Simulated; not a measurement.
All-electron atom: the lawrencium ion Lr56+ in [Kr] 4d10 4f1. Calculated with a radial shooting solver on a logarithmic mesh with Libxc functionals: Dirac Kohn-Sham, LB94 model potential, spin-unpolarised, spherical densities, finite nucleus; open shells fill j = l - 1/2 first; Fermi nuclear charge, rms radius 5.95 fm (estimated from 0.836 A^(1/3) + 0.57 fm).

Unscreened Slater integrals over Kohn-Sham orbitals (hartree). Large and small components are both included. Empty in this configuration: 4f7/2.

| integral | value |
|---|---|
| F0(4f5/2,4f5/2) | 3.6501 |
| F2(4f5/2,4f5/2) | 1.9631 |
| F4(4f5/2,4f5/2) | 1.2893 |
| F0(4f5/2,4d5/2) | 3.3959 |
| F2(4f5/2,4d5/2) | 1.6633 |
| F4(4f5/2,4d5/2) | 1.0702 |
| G1(4f5/2,4d5/2) | 1.5864 |
| G3(4f5/2,4d5/2) | 1.1214 |
| G5(4f5/2,4d5/2) | 0.83198 |
| F0(4f5/2,4d3/2) | 3.4572 |
| F2(4f5/2,4d3/2) | 1.7074 |
| G1(4f5/2,4d3/2) | 1.7015 |
| G3(4f5/2,4d3/2) | 1.1893 |
| F0(4f5/2,4p3/2) | 3.3637 |
| F2(4f5/2,4p3/2) | 1.6537 |
| G2(4f5/2,4p3/2) | 1.2089 |
| G4(4f5/2,4p3/2) | 0.90697 |
| F0(4f5/2,4f7/2) | 3.6223 |
| F2(4f5/2,4f7/2) | 1.9526 |
| F4(4f5/2,4f7/2) | 1.2834 |
| G2(4f5/2,4f7/2) | 1.9214 |
| G4(4f5/2,4f7/2) | 1.2638 |
| G6(4f5/2,4f7/2) | 0.92802 |
| F0(4d5/2,4d5/2) | 3.2528 |
| F2(4d5/2,4d5/2) | 1.6474 |
| F4(4d5/2,4d5/2) | 1.1214 |
| F0(4d5/2,4d3/2) | 3.3036 |
| F2(4d5/2,4d3/2) | 1.6655 |
| G2(4d5/2,4d3/2) | 1.6456 |
| G4(4d5/2,4d3/2) | 1.1210 |
| F0(4d5/2,4p3/2) | 3.2236 |
| F2(4d5/2,4p3/2) | 1.6355 |
| G1(4d5/2,4p3/2) | 2.0072 |
| G3(4d5/2,4p3/2) | 1.2916 |
| F0(4d5/2,4f7/2) | 3.3741 |
| F2(4d5/2,4f7/2) | 1.6660 |
| F4(4d5/2,4f7/2) | 1.0766 |
| G1(4d5/2,4f7/2) | 1.6145 |
| G3(4d5/2,4f7/2) | 1.1408 |
| G5(4d5/2,4f7/2) | 0.84635 |
| F0(4d3/2,4d3/2) | 3.3582 |
| F2(4d3/2,4d3/2) | 1.6902 |
| F0(4d3/2,4p3/2) | 3.2722 |
| F2(4d3/2,4p3/2) | 1.6477 |
| G1(4d3/2,4p3/2) | 1.9757 |
| G3(4d3/2,4p3/2) | 1.2778 |
| F0(4d3/2,4f7/2) | 3.4340 |
| F2(4d3/2,4f7/2) | 1.7086 |
| G3(4d3/2,4f7/2) | 1.1887 |
| G5(4d3/2,4f7/2) | 0.87749 |
| F0(4p3/2,4p3/2) | 3.2062 |
| F2(4p3/2,4p3/2) | 1.6530 |
| F0(4p3/2,4f7/2) | 3.3431 |
| F2(4p3/2,4f7/2) | 1.6579 |
| G2(4p3/2,4f7/2) | 1.2294 |
| G4(4p3/2,4f7/2) | 0.92130 |
| F0(4f7/2,4f7/2) | 3.5955 |
| F2(4f7/2,4f7/2) | 1.9433 |
| F4(4f7/2,4f7/2) | 1.2786 |
| F6(4f7/2,4f7/2) | 0.93899 |

Run time: the calculation behind this needed 0.15 s of wall time on one thread (processor not recorded).
